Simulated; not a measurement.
Isolated molecules relaxed with PBE0-D4/def2-TZVP; ΔE leaves out vibrations. CBS: MP2 limit from def2 TZ/QZ plus the TZ coupled-cluster correction, frozen cores. This one scheme is used for every species. Functionals use def2-TZVPP. B3LYP here is the variant with VWN-RPA as its local correlation; programs differ in this. For Ge outer-core shells are correlated without core-valence functions, which leaves a few kJ/mol of doubt a bond. Scalar relativity is left out up to krypton. One conformer a species, not always the lowest.

Consider the formal hydrolysis of a C–N bond: `N=[C](N)[GeH3]` + H₂O → `N=[C](O)[GeH3]` + NH₃.

(1) Is it downhill or uphill in electronic energy at CCSD(T)/CBS, and by how much? (Best estimate.)

(2) What do these levels give: PBE0-D4, ωB97X-V, ωB97M-V, B2PLYP, PBE0, B3LYP, HF/def2-TZVPP, MP2/def2-TZVPP, SCS-MP2/def2-QZVPP, HF/CBS(def2), MP2/CBS(def2), CCSD/CBS(def2)? (An estimate is asked.)

Largest T1 diagnostic among the species: 0.014.

Results:

(1) The program gave: Downhill: ΔE = -5.1 kJ/mol.

(2) The program gave: PBE0-D4 -5.4, ωB97X-V -10.1, ωB97M-V -9.9, B2PLYP -8.8, PBE0 -7.2, B3LYP -9.9, HF/def2-TZVPP -12.4, MP2/def2-TZVPP -4.5, SCS-MP2/def2-QZVPP -5.1, HF/CBS(def2) -12.0, MP2/CBS(def2) -0.8, CCSD/CBS(def2) -5.0 kJ/mol.

The D4 term adds +3.2 kJ/mol with B3LYP and +1.7 kJ/mol with PBE0; it sums over pairs of atoms, weighted by their polarisabilities, and B3LYP, whose exchange is more repulsive, gets the larger term. In def2-TZVPP, CCSD(T) changes the Hartree–Fock value by +3.7 kJ/mol (the triples alone add −0.1 kJ/mol) and MP2 changes it by +7.9 kJ/mol.

Wall times of runs on species here (3 to 10 atoms): B97M-V/def2-TZVPP single point (2 runs), 0.55 to 1.2 s each on 2 threads; PBE0-D4/def2-TZVP vibrational analysis (2 runs), 0.8 to 7.5 s each on 2 threads; CCSD(T)/def2-QZVPP single point (2 runs), 1.4 to 10 s each on 2 threads; CCSD(T)/def2-TZVPP single point (4 runs), 0.3 s to 2 min each on 2 to 4 threads. They ran on AMD EPYC 7R13 or Arm Neoverse V1 (where recorded). Some hosts were shared, so the times are rough. The program was a development build.
